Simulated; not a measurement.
All-electron atom: Pt16+ in [Kr] 4d9 4f14 5s2 5f1 (not the ground configuration).

All-electron calculation, scalar-relativistic Kohn-Sham, SOGGA, spin-polarised, spherical densities, point nucleus; open shells are filled with parallel spins first (spin-orbit coupling, left out, can overturn this in heavy ions). Program: a radial shooting solver on a logarithmic mesh with Libxc functionals.

Energy parts (hartree):
| part | energy |
|---|---|
| total | -18303.7023 |
| kinetic | 20428.8904 |
| electron-nucleus | -44675.2362 |
| Hartree | 6277.4583 |
| exchange-correlation | -334.8149 |

Orbitals (lengths in bohr, moments of r in powers of bohr; r(90%) holds 90 % of the orbital's charge):
orbital,occ.,eigenvalue (hartree),r(90%)
1s up,1,-2895.403,0.0313
1s down,1,-2895.403,0.0313
2s up,1,-519.8535,0.112
2s down,1,-519.8235,0.112
2p up,3,-452.3760,0.106
2p down,3,-452.3512,0.106
3s up,1,-132.1090,0.274
3s down,1,-132.0878,0.274
3p up,3,-112.4572,0.281
3p down,3,-112.4347,0.281
3d up,5,-91.19906,0.264
3d down,5,-91.16970,0.264
4s up,1,-38.46496,0.591
4s down,1,-38.40341,0.592
4p up,3,-31.97750,0.635
4p down,3,-31.91763,0.635
4d up,5,-24.10430,0.684
4d down,4,-24.04486,0.685
4f up,7,-15.28940,0.761
4f down,7,-15.23380,0.761
5s up,1,-15.28957,1.20
5s down,1,-15.22310,1.20
5f up,1,-7.78462,1.78
5f down,0,-7.69005,1.78

The highest occupied level is 5f up at -211.83 eV. The density falls to 0.001 e/bohr^3 at r = 2.26 bohr. Summed over all electrons, <r^2> = 11.83 bohr^2, which gives a Langevin (diamagnetic) susceptibility term of -9.37 x 10^-6 cm^3/mol.

The run behind this needed 0.27 s of wall time on one thread (processor not recorded).
